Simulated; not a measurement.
Results of the Gaussian-basis code of the program.

A structure relaxed at PBE0-D4/def2-TZVP, charge 0, multiplicity 1:

| atom | x (Å) | y (Å) | z (Å) |
| --- | --- | --- | --- |
| C1 | 0.566 | -1.263 | 0.146 |
| O2 | -0.666 | -0.585 | 0.256 |
| In3 | -0.843 | 1.329 | -0.115 |
| Cl4 | -2.918 | 2.300 | 0.006 |
| Br5 | 1.165 | 2.616 | -0.657 |
| H6 | 0.691 | -1.910 | 1.020 |
| H7 | 0.572 | -1.893 | -0.751 |
| H8 | 1.435 | -0.596 | 0.095 |

(1) Give its formula and SMILES.

(2) Summarise the bond lengths by kind.

Answers

(1) CH3BrClInO, `C[O][In]([Cl])[Br]`.

(2) 1 × C–O 1.410 Å; 3 × C–H 1.095 to 1.097 Å; 1 × In–O 1.958 Å; 1 × Cl–In 2.294 Å; 1 × Br–In 2.445 Å.

Wall time of a run on this molecule: PBE0-D4/def2-TZVP vibrational analysis, 2.2 min. It ran on one NVIDIA H100 GPU, with 2 threads of AMD EPYC 7R13. Shared host and GPU; development build.
